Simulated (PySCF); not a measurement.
Gas-phase reaction: 2 CF3Br = Br2 + 6 F + 2 C

Energies from PySCF, thermal terms from the rigid-rotor harmonic-oscillator model, ideal gas at 1 bar. † marks an energy on the PBE0/def2-TZVP geometry and frequencies; other levels use their own. Open shells (unrestricted): F (multiplicity 2, electronic degeneracy 6), C (multiplicity 3, electronic degeneracy 9); the rest are closed-shell singlets. Spin-orbit splitting is ignored; it lowers the true energy and changes the entropy of F, C. Br: all electrons, no relativistic terms. The harmonic model lacks anharmonicity and excited electronic states, which grow with temperature; levels with a mode under 35 cm⁻¹ are left out.

```tsv
level	ΔE electronic, kJ	ΔH°(298 K), kJ	ΔS°(298 K), J/K	ΔG°(1600 K), kJ
PBE0/def2-SVP†	3413	3368	929	1842
PBE0/def2-TZVP	3317	3272	929	1746
LDA/def2-TZVP†	4157	4113	929	2586
ωB97M-V/def2-TZVP†	3321	3277	929	1750
ωB97X-V/def2-TZVP†	3321	3276	929	1750
```
ΔH° is lowest at PBE0/def2-TZVP and highest at LDA/def2-TZVP†. No reference value is set beside these.
